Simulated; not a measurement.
Two structures of CH7AlClN, singlet, reached by relaxing down either side of one saddle point (PBE0-D4/def2-TZVP). Energies are electronic, without zero-point energy. Computed with an electronic-structure code (basis: def2-TZVPP and def2-QZVPP); correlated methods freeze the cores. Extrapolation: Hartree–Fock as exp(−7.88 √X), correlation as X^−2.97. First:

```xyz
11
angstrom
Al -0.0208 0.6470 0.1425
N 1.7152 0.5677 0.4352
C -0.8908 -0.1929 -1.3704
Cl -1.1189 1.8596 1.4743
H -0.1423 -1.5126 1.6353
H -0.8834 -1.4081 1.6831
H 2.3745 0.0722 -0.1420
H 2.1896 1.0395 1.1875
H -1.8435 -0.6422 -1.0783
H -1.1103 0.5430 -2.1498
H -0.2693 -0.9733 -1.8173
```

Second:

```xyz
11
angstrom
Al -0.6490 0.0546 0.5647
N 1.3880 0.0876 0.7423
C -0.9464 -0.3366 -1.3305
Cl -0.9486 2.1122 1.1414
H 1.8297 -0.8056 0.5485
H -1.0230 -1.0033 1.6975
H 1.7827 0.7824 0.1152
H 1.6304 0.3619 1.6897
H -2.0158 -0.3329 -1.5637
H -0.4805 0.4038 -1.9890
H -0.5675 -1.3243 -1.6160
```

Question: Which bonds change from the first to the second?

Answer: CH₅AlClN ([CH3][Al]([NH2])[Cl]) + H₂ → CH₄AlCl ([CH3][AlH][Cl]) + NH₃ (still joined by a long Al–N bond); bonds formed: Al1–H6, N2–H5; bonds broken: H5–H6; bonds weakened to dative contacts: Al1–N2.

Question: Give the saddle point's structure and its height above each. (To be estimated.)

Answer: By the calculation: 22.37 kcal/mol above the first and 33.24 kcal/mol above the second (CCSD(T) at an estimated basis limit (MP2 extrapolated from triple and quadruple zeta, plus CCSD(T) − MP2 in triple zeta)).
```xyz
11
angstrom
Al -0.3500 0.3182 0.3427
N 1.4964 0.1859 0.7062
C -1.0068 -0.2200 -1.3985
Cl -1.2328 1.8851 1.4547
H 0.6777 -0.7697 1.3225
H -0.2672 -1.0977 1.4600
H 2.1701 -0.1480 0.0307
H 1.9428 0.8197 1.3552
H -2.0747 -0.4527 -1.3682
H -0.8709 0.5832 -2.1299
H -0.4847 -1.1043 -1.7754
```

The T1 diagnostic stays at or below 0.010.

Labels in which every atom is bracketed show which atoms are joined, not bond orders.

For scale, one of the runs: CCSD(T)/def2-TZVPP, 244 basis functions, launched by `dft run in.yaml --threads 4 --pin off --events-out ev --progress --plain --max-ram 9574MiB`. Time: 100 s of wall clock on 4 CPU threads of an Arm Neoverse V1; the host was shared. Peak host memory: 4.6 GiB.
